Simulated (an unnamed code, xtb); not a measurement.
# Two isomers of CHCl2Si−

We compare X, `Cl/C=[Si-]\Cl`, a singlet, with Y, `[CH-]=[Si](Cl)Cl`, a singlet. Both are isolated ions in the gas phase, relaxed with r2SCAN-D4/def2-SVPD.

Energies in hartree; the thermal terms are from r2SCAN-D4/def2-SVPD harmonic frequencies (ideal gas, rigid rotor, one conformer each, 298.15 K, 1 atm) and include the zero-point energy:

```
                                X            Y
E, CCSD(T)/def2-SVPD  −1246.608031  −1246.591904
    E, MP2/def2-SVPD  −1246.545639  −1246.533129
  E, MP2/def2-TZVPPD  −1247.122508  −1247.114020
   zero-point energy      0.016946      0.015097
        H(298 K) − E      0.023075      0.021629
        G(298 K) − E     −0.013115     −0.015202
```

Problem. Correct the CCSD(T) difference for the basis set by the MP2 change, then work out ΔE, ΔE₀, ΔH and ΔG for X → Y in kJ/mol (1 Eh = 2625.50 kJ/mol) and the equilibrium ratio [Y]/[X].

Solution. 1. Differences Y − X: CCSD(T) +0.016127, MP2 in the small set +0.012510, MP2 in the large set +0.008488 Eh.
2. ΔE = +0.016127 + (+0.008488 − (+0.012510)) = +0.012105 Eh = +31.78 kJ/mol.
3. ΔE₀ = ΔE + ΔZPE = +0.012105 + (−0.001849) Eh = +26.93 kJ/mol.
4. ΔH = ΔE + (−0.001446) Eh = +27.99 kJ/mol.
5. ΔG = ΔE + (−0.002087) Eh = +26.30 kJ/mol, so ΔS = (ΔH − ΔG)/T = +5.6 J/(mol K).
6. kT = 0.9442 mEh, so K = [Y]/[X] = exp(−ΔG/kT) = exp(−10.61) ≈ 2.5 × 10^−5.

Structure X is favoured at this temperature. An error of 4 kJ/mol in ΔG would change K by a factor of 5. GFN2-xTB gave ΔE the other sign. Large T1 diagnostics make the coupled-cluster value less sure. Mirror images and further conformers aren't counted.

As drawn, Y has 1 Cl–Si in place of 1 C–Cl.

Other levels gave ΔE = −39.9 (GFN2-xTB); +164.4 (HF/STO-3G, GFN2-xTB geometries); +32.5 (r2SCAN-D4/def2-SVPD//GFN2-xTB); +33.9 (r2SCAN-D4/def2-SVPD); +73.0 (HF/def2-SVPD); +32.8 (MP2/def2-SVPD); +42.3 (CCSD(T)/def2-SVPD) kJ/mol. The correlated steps freeze 16 core orbitals. Programs: unnamed code, xtb 6.7.1.

Wall time of the runs with 5 atoms in the input: unnamed code (12 runs), 0.14 to 42 s each. They ran on one thread of Intel Xeon 6975P-C (Granite Rapids). The times give a sense of scale. The hosts were shared with other jobs. The unnamed code was a development build.
